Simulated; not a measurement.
Problem. Charge is removed step by step from the 5s1/2 level of Er3+, starting from [Xe] 4f11. Method: Dirac Kohn-Sham, PBE, spin-unpolarised, spherical densities, finite nucleus; open shells fill j = l - 1/2 first; Fermi nuclear charge, rms radius 5.2516 fm; computed with a radial shooting solver on a logarithmic mesh with Libxc functionals. At the starting occupation the eigenvalue is -81.807 eV. Estimate the energy to remove one whole electron from this level, the eigenvalue at the end, and how far E(n) bends from a straight line.

Solution. Delta-SCF 89.834 eV; final eigenvalue -97.980 eV; the deviation from the straight line is -2.022 eV at 0.5 electron removed, the largest on the grid computed. Slater's transition state (half an electron removed) gives 89.804 eV. Integrating minus the eigenvalue over the occupation (Janak's theorem) gives 89.834 eV. The mean slope of the eigenvalue, de/dn, is 16.2 eV per electron.

Cost: 9 timed runs behind this needed 0.2 s of wall time each, on one thread (processor not recorded).
